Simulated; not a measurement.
Isoelectronic series with 17 electrons, each ion in its NIST ground configuration. All-electron calculation, Dirac Kohn-Sham, PBE, spin-unpolarised, spherical densities, finite nucleus; open shells fill j = l - 1/2 first; Fermi nuclear charge, rms radius of each element as measured or else 0.836 A^(1/3) + 0.57 fm. Program: a radial shooting solver on a logarithmic mesh with Libxc functionals. Total energies (hartree) and orbital eigenvalues (hartree) (* marks an orbital that is empty in some or all of the ions):

ion,configuration,E (hartree),3d5/2*,3d3/2*,3p3/2,3p1/2,3s1/2,2p3/2
U75+,[Ne] 3s2 3p5,-21019.4631,-340.2188,-348.5510,-360.6696,-398.9148,-408.3603,-863.9721
Am78+,[Ne] 3s2 3p5,-22684.0985,-367.0259,-376.6636,-389.3051,-434.3847,-444.3502,-929.2348
Cf81+,[Ne] 3s2 3p5,-24445.5518,-394.8620,-405.9573,-419.1293,-472.1243,-482.6258,-997.0120
Md84+,[Ne] 3s2 3p5,-26309.6571,-423.7301,-436.4471,-450.1574,-512.3172,-523.3344,-1067.325
Rf87+,[Ne] 3s2 3p5,-28285.3818,-453.6318,-468.1478,-482.4043,-555.1846,-566.6859,-1140.191
Bh90+,[Ne] 3s2 3p5,-30383.4982,-484.5689,-501.0745,-515.8849,-600.9922,-612.9302,-1215.626
Ds93+,[Ne] 3s2 3p5,-32613.9502,-516.5441,-535.2443,-550.6160,-650.0508,-662.3022,-1293.651

Timing: 7 timed runs behind this needed 0.06 to 0.07 s of wall time each (median 0.07 s), on one thread (processor not recorded).
